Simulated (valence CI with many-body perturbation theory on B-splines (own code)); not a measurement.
Bk16+: key properties

Calculated by relativistic CI+MBPT: three valence electrons over a frozen Dirac-Fock core [Xe] 4f14 5d10, a basis of 7 s, 7 p, 7 d, 7 f, 4 g, 2 h functions for each j, with the one-electron correlation potential Σ1, the two-electron term Σ2, the three-electron term Σ3, Breit, model QED; selected CI, second order for the rest, scaled by the run's own slope (own B-spline code, finite nucleus).

No measured spectrum was set against this ion. As an estimate, terms of the open shell hold to a few per cent of their energy, and close levels can change places; configurations with another count of f electrons can be misplaced by thousands of cm⁻¹. The lowest computed level is not the ground level that NIST lists (2F°5/2, for many ions itself from theory).

Levels are named by their leading jj configuration (3d3/2^4 stands for four electrons in 3d with j = 3/2), which in mixed levels can hold well under half, so a name can repeat and another be missing.

Rates and lifetimes use the calculated energies. Strong lines usually hold to 10 to 20 %, long lifetimes can be off by a factor of two.

(1) What is the ground level?

(2) Among levels below 789050 cm⁻¹, which E1 lines absorb most strongly from the ground level?

(3) What is the ionisation energy?

(4) Where does the other parity begin?

(5) Name the longest-lived excited levels whose lifetime is computed, and their main decay.

(6) How well does LS coupling describe the low levels?

Results:

(1) (6s^2 6p1/2) J=1/2, composition 99 % 6s2 6p 2P°, g = 0.665.

(2) to (6s^2 6d3/2) J=3/2 at 17.68 nm, f = 1.46; to (6s 6p1/2 6p3/2) J=1/2 at 22.21 nm, f = 0.633; to (6s 6p1/2 6p3/2) J=3/2 at 22.79 nm, f = 0.454.

(3) 295.39 eV; NIST lists 303 ± 15 eV (theoretical).

(4) At (5f5/2 6s 6p1/2) J=5/2, 212290 cm⁻¹.

(5) (5f5/2 6s^2) J=5/2 at 9288 cm⁻¹ lives 820 s, mostly by E2 to (6s^2 6p1/2) J=1/2; (5f5/2 5f7/2 6s) J=11/2 at 272580 cm⁻¹ lives 27.2 ms, mostly by M1 to (5f5/2 5f7/2 6s) J=9/2; (5f7/2^2 6s) J=13/2 at 258480 cm⁻¹ lives 25.4 ms, mostly by M1 to (5f5/2 5f7/2 6s) J=11/2.

(6) Among the lowest 20 levels the leading LS term, summed over configurations, holds 67 % on average. For single configurations the figures are 62 % in LS and 77 % in jj coupling. Terms mix most in the J = 5/2 level at 230630 cm⁻¹, where the leading one holds 27 %.

The run behind this took 2.3 min on one thread of Intel Xeon at 2.3 GHz. The host was shared with other jobs, which can slow a run.
